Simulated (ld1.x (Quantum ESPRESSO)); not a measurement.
**Logarithmic derivatives: curium, PAW**

```
Element                 : Cm
Generator               : ld1.x (Quantum ESPRESSO) 7.5
Type                    : PAW
Functional              : PBE
Relativity              : scalar-relativistic
Frozen core             : [Xe] 4f14 5d10
Valence charge          : 18
Reference configuration : 5f7 6s2 6p6 6d1.5 7s1.5 7p0
Partial waves           : 6s (bound): rcut 1.90, rcutus 2.25 bohr; 7s (bound): rcut 1.90, rcutus 2.25 bohr; 6p (bound): rcut 2.55, rcutus 2.95 bohr; 7p (bound, empty): rcut 2.55, rcutus 2.95 bohr; 6d (bound): rcut 2.40, rcutus 3.10 bohr; 6d channel at 1.4 Ry: rcut 2.40, rcutus 3.10 bohr; 5f (bound): rcut 0.90, rcutus 1.25 bohr; 5f channel at 2.25 Ry: rcut 0.90, rcutus 1.25 bohr
Local potential         : all-electron potential smoothed inside 1.80 bohr (lloc = -1)
Core correction         : Bessel-smoothed model core, default radius (core density twice the valence density)
Augmentation charge     : BESSEL, radius 0.80 bohr
```

The phase is arctan(r·u′/u) with u = r·R(r), unwrapped; energies in Ry, scanned from -6 to 5 Ry. A pole is an energy at which the radial function vanishes at the test radius. The pseudo phase is shifted by a multiple of π to meet the all-electron one at the reference energy, and phase errors are pseudo minus all-electron; the curves can meet again beyond the range given. Levels narrower than the energy grid can be missing from the lists of poles.

Question: For each channel, where are the poles, and over which energies does the pseudopotential scatter like the atom?

Answer:

| channel | radius (bohr) | reference energy (Ry) | poles, all-electron | poles, pseudo | unbroken range about the reference energy with phases within 0.05 rad | phase error 1 Ry above the reference energy (rad) |
| --- | --- | --- | --- | --- | --- | --- |
| s | 3.33 | -0.32 | -4.08, 1.26 | -4.08, 1.25, 1.53 | below 1.5 | -0.000 |
| p | 3.33 | -0.08 | -1.80, 2.74 | -1.81, 1.74 | -1.9 to 0.3 | -0.210 |
| d | 3.33 | -0.13 | 0.48, 5.00 | 0.47, 4.55 | below 2.3 | -0.000 |
| f | 3.33 | -0.47 | -0.44, 3.00 | -0.44, 3.00 | the whole range | +0.000 |

The ghost test of this file was not conclusive. Its overlap operator is not positive definite in a basis up to 400 Ry (lowest eigenvalue p -0.29, d -0.15), so the file is unfit for use: the generalised eigenproblem breaks down once the basis is large enough, and its test numbers describe a broken file.

Phases in the s channel:

| E (Ry) | all-electron | pseudo |
| --- | --- | --- |
| -6.00 | 1.439 | 1.439 |
| -5.48 | 1.431 | 1.431 |
| -4.96 | 1.422 | 1.422 |
| -4.44 | 1.407 | 1.407 |
| -3.92 | -1.721 | -1.721 |
| -3.40 | -1.750 | -1.750 |
| -2.88 | -1.773 | -1.773 |
| -2.36 | -1.804 | -1.804 |
| -1.84 | -1.852 | -1.852 |
| -1.32 | -1.944 | -1.944 |
| -0.80 | -2.190 | -2.190 |
| -0.28 | -3.371 | -3.371 |
| 0.24 | -4.396 | -4.396 |
| 0.76 | -4.619 | -4.619 |
| 1.28 | -4.715 | -4.717 |
| 1.80 | -4.781 | -7.919 |
| 2.32 | -4.845 | -7.983 |
| 2.84 | -4.933 | -8.067 |
| 3.36 | -5.114 | -8.235 |
| 3.88 | -5.846 | -8.861 |
| 4.40 | -7.268 | -10.334 |
| 4.92 | -7.599 | -10.718 |

Cost: the calculation behind this took 2.6 s (wall time) on one thread (processor not recorded).
